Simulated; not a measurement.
The hassium ion Hs17+, 91 electrons, occupied as [Hg] 5f7 6p4 (not the ground configuration). Method: scalar-relativistic Kohn-Sham, PBEsol, spin-polarised, spherical densities, point nucleus; open shells are filled with parallel spins first (spin-orbit coupling, left out, can overturn this in heavy ions); computed with a radial shooting solver on a logarithmic mesh with Libxc functionals.

Normalised radial functions P(r) = r R(r), r in bohr:

r	6s up	6s down	5f down
0.001676	0.1853	0.1844	0.0000
0.001936	0.1937	0.1928	0.0000
0.002236	0.2009	0.2000	0.0000
0.002582	0.2065	0.2055	0.0000
0.002982	0.2097	0.2087	0.0000
0.003444	0.2098	0.2089	0.0000
0.003946	0.2065	0.2056	0.0000
0.004557	0.1984	0.1975	0.0000
0.005263	0.1847	0.1839	0.0001
0.006078	0.1645	0.1637	0.0001
0.007019	0.1368	0.1362	0.0001
0.008106	0.1012	0.1007	0.0002
0.009287	0.0600	0.0597	0.0004
0.01073	0.0088	0.0087	0.0007
0.01239	-0.0490	-0.0488	0.0011
0.01431	-0.1109	-0.1104	0.0018
0.01652	-0.1730	-0.1722	0.0030
0.01893	-0.2269	-0.2259	0.0047
0.02186	-0.2722	-0.2709	0.0076
0.02525	-0.2973	-0.2959	0.0122
0.02916	-0.2936	-0.2922	0.0194
0.03367	-0.2539	-0.2527	0.0304
0.03889	-0.1744	-0.1736	0.0469
0.04455	-0.0648	-0.0645	0.0695
0.05145	0.0773	0.0770	0.1034
0.05942	0.2256	0.2247	0.1505
0.06862	0.3497	0.3482	0.2136
0.07925	0.4141	0.4122	0.2943
0.09153	0.3872	0.3853	0.3923
0.1049	0.2641	0.2627	0.4967
0.1211	0.0429	0.0424	0.6106
0.1399	-0.2242	-0.2235	0.7121
0.1615	-0.4576	-0.4557	0.7789
0.1865	-0.5672	-0.5645	0.7850
0.2137	-0.4962	-0.4935	0.7127
0.2468	-0.2278	-0.2260	0.5374
0.285	0.1706	0.1710	0.2598
0.3292	0.5612	0.5594	-0.0996
0.3802	0.7824	0.7782	-0.4981
0.4391	0.7174	0.7110	-0.8761
0.503	0.3783	0.3714	-1.1574
0.5809	-0.1774	-0.1823	-1.3275
0.6709	-0.7560	-0.7570	-1.3453
0.7748	-1.1729	-1.1700	-1.2233
0.8948	-1.3190	-1.3150	-1.0030
1.033	-1.1967	-1.1953	-0.7395
1.184	-0.9207	-0.9237	-0.4987
1.367	-0.5844	-0.5911	-0.2898
1.579	-0.3069	-0.3143	-0.1455
1.824	-0.1315	-0.1368	-0.0618
2.106	-0.0449	-0.0475	-0.0215
2.432	-0.0119	-0.0128	-0.0060
2.787	-0.0026	-0.0028	-0.0014
3.218	-0.0004	-0.0004	-0.0002
3.717	0.0000	0.0000	0.0000

6s up: eigenvalue -424.34 eV, 5 radial nodes at r = 0.0110, 0.0477, 0.124, 0.269, 0.556 bohr, <r> = 0.916 bohr, 90 % of the charge inside 1.27 bohr. 6s down: eigenvalue -416.88 eV, 5 radial nodes at r = 0.0110, 0.0477, 0.124, 0.269, 0.556 bohr, <r> = 0.919 bohr, 90 % of the charge inside 1.27 bohr. 5f down (empty): eigenvalue -377.46 eV, 1 radial node at r = 0.317 bohr, <r> = 0.700 bohr, 90 % of the charge inside 1.03 bohr.

Run time: the calculation behind this took 0.41 s of wall time on one thread (processor not recorded).
